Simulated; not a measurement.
`C[Si](O)(F)[SiH3]` + H₂Te → `C[Si](O)(F)[TeH]` + SiH₄  (cleavage of the Si–Si bond)

Computed with an electronic-structure code on PBE0-D4/def2-TZVP structures; ΔE is electronic, products minus reactants. CCSD(T)/CBS adds triple-zeta CCSD(T) − MP2 to the extrapolated MP2 energy (def2 sets, frozen cores). This one scheme is used for every species. Functionals use def2-TZVPP. def2 core potentials past Kr. For Te outer-core shells are correlated without core-valence functions, which leaves a few kJ/mol of doubt a bond. Each species was taken in one conformer, which may not be the lowest.

(1) Is it downhill or uphill in electronic energy at CCSD(T)/CBS, and by how much? (Best estimate.)

(2) What do these levels give: PBE0-D4, ωB97X-V, CCSD/def2-TZVPP, HF/def2-QZVPP, SCS-MP2/def2-QZVPP, HF/CBS(def2)? (An estimate is asked.)

Largest T1 diagnostic among the species: 0.012.

Results:

(1) Computed: Downhill: ΔE = -77.1 kJ/mol.

(2) Computed: PBE0-D4 -69.9, ωB97X-V -70.2, CCSD/def2-TZVPP -70.4, HF/def2-QZVPP -75.2, SCS-MP2/def2-QZVPP -83.5, HF/CBS(def2) -75.2 kJ/mol.

The D4 term adds −3.4 kJ/mol with B3LYP and −1.6 kJ/mol with PBE0; it sums over pairs of atoms, weighted by their polarisabilities, and B3LYP, whose exchange is more repulsive, gets the larger term. From PBE to PBE0 (25 % exact exchange), in def2-TZVPP and without D4, ΔE moves by −3.2 kJ/mol.

B3LYP here is the variant with VWN-RPA as its local correlation; programs differ in this.

Wall-clock times of runs on species here (3 to 12 atoms): PBE0-D4/def2-TZVPP single point (4 runs), 0.25 to 3.6 s each; CCSD(T)/def2-TZVPP single point (4 runs), 0.75 s to 3.8 min each. They ran on 2 to 4 threads of AMD EPYC 9R14 or Arm Neoverse V1 (where recorded). Some hosts were shared with other jobs. The program was a development build.
